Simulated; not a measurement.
`BOB` + `C=CCF` → `B/C=C/CF` + `BO`  (formal exchange of groups at a B–O bond)

Gas-phase electronic energies from the program, PBE0-D4/def2-TZVP geometries. CBS: MP2 limit from def2 TZ/QZ plus the TZ coupled-cluster correction, frozen cores. This one scheme is used for every species. Functionals use def2-TZVPP. Each species was taken in one conformer, which may not be the lowest.

`BOB`:

Cartesian coordinates in Å:
```
B -0.396 0.102 1.139
O 0.309 -0.587 0.194
B 0.447 -0.198 -1.107
H -0.946 1.125 0.840
H -0.433 -0.357 2.242
H 1.095 -0.900 -1.826
H -0.076 0.814 -1.483
```

`C=CCF`:

```xyz
9

C     0.612    0.535   -1.115
C     0.095   -0.428   -0.371
C    -0.496   -0.235    0.980
F    -0.446    1.081    1.381
H     1.027    0.326   -2.093
H     0.635    1.561   -0.768
H     0.076   -1.456   -0.728
H    -1.546   -0.550    0.990
H     0.042   -0.835    1.725
```

`B/C=C/CF`:

```xyz
11

B    -1.125    0.245    1.803
C    -0.302    0.568    0.556
C     0.119   -0.420   -0.247
C     0.920   -0.265   -1.483
F     1.216    1.046   -1.759
H    -1.383   -0.902    2.044
H    -1.518    1.099    2.542
H    -0.032    1.585    0.278
H    -0.131   -1.453   -0.003
H     0.374   -0.683   -2.339
H     1.863   -0.820   -1.391
```

`BO`:

```xyz
5

B     0.291    0.242   -0.185
O    -0.879   -0.418   -0.080
H     0.484    0.840   -1.203
H     1.090    0.219    0.713
H    -0.985   -0.881    0.755
```

CCSD(T)/CBS gives +19.1 kcal/mol.

Task: Another level gave +17.0 kcal/mol. Which?
A. PBE-D4/def2-TZVPP
B. B2PLYP/def2-TZVPP
C. PBE0/def2-TZVPP
D. HF/def2-TZVPP

Result: C. PBE0 17.0, B2PLYP 19.0, PBE-D4 15.4, HF/def2-TZVPP 22.6 kcal/mol.

Largest T1 diagnostic among the species: 0.014.

In def2-TZVPP, CCSD(T) changes the Hartree–Fock value by −3.6 kcal/mol (the triples alone add −0.7 kcal/mol) and MP2 changes it by −3.9 kcal/mol. From PBE to PBE0 (25 % exact exchange), in def2-TZVPP and without D4, ΔE moves by +1.4 kcal/mol.

CCSD(T)/CBS has its own doubt, a few kJ/mol and more with outer-core shells, so smaller differences from it don't rank the levels.

Wall-clock times of runs on species here (5 to 11 atoms): PBE-D4/def2-TZVPP single point (4 runs), 0.75 to 2.3 s each on 2 to 4 threads; PBE0-D4/def2-TZVPP single point (4 runs), 0.65 to 5.5 s each on 2 to 4 threads; CCSD(T)/def2-TZVPP single point (4 runs), 2.1 s to 1.9 min each on 2 to 4 threads, plus one NVIDIA H100 GPU for one of the runs; PBE0-D4/def2-TZVP relaxation (4 runs), 3.9 to 18 s each on 2 to 4 threads; PBE0-D4/def2-TZVP vibrational analysis (3 runs), 13 to 89 s each on 2 to 4 threads. They ran on various AMD EPYC, Arm Neoverse and Intel Xeon processors (where recorded). Some hosts and some GPUs were shared, and the program was a development build.
